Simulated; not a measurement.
All-electron atom: Lr+ in [Rn] 5f14 7s2. Method: non-relativistic Kohn-Sham, PBE, spin-polarised, spherical densities, point nucleus; relativity is left out, which matters for an element this heavy; computed with a radial shooting solver on a logarithmic mesh with Libxc functionals.

Normalised radial functions P(r) = r R(r), r in bohr:

```
   r/bohr * 6p, o 7s (the largest magnitude, 0.929, reaches the edge; | marks zero, & curves that meet)
0.0009263                             &
 0.001276                             &
 0.001757                             *o
 0.002419                             *o
 0.003358                             *o
 0.004625                             |&
 0.006369                             |&
 0.008771                             |o*
  0.01208                             |o*
  0.01663                             o   *
  0.02291                            o|    *
  0.03155                           o |    *
  0.04344                           o |  *
  0.05983                            o*
  0.08305                        *    |o
   0.1144                      *      |  o
   0.1575                             *o
   0.2169                          o  |        *
   0.2987                          o  |      *
   0.4114                      *      |  o
   0.5665               *             |    o
   0.7801                           o |*
    1.074                     o       |                    *
     1.48                        o    |                          *
    2.038                             |      o           *
    2.828                             |       *       o
    3.895                             | *              o
    5.364                             *         o
    7.387                             *  o
    10.17                             &
```

6p: eigenvalue -35.496 eV, 4 radial nodes at r = 0.0580, 0.158, 0.352, 0.773 bohr, <r> = 1.61 bohr, 90 % of the charge inside 2.33 bohr. 7s: eigenvalue -9.639 eV, 6 radial nodes at r = 0.0186, 0.0682, 0.165, 0.350, 0.725, 1.71 bohr, <r> = 3.77 bohr, 90 % of the charge inside 5.40 bohr.

The run behind this took 0.49 s on one thread (processor not recorded).
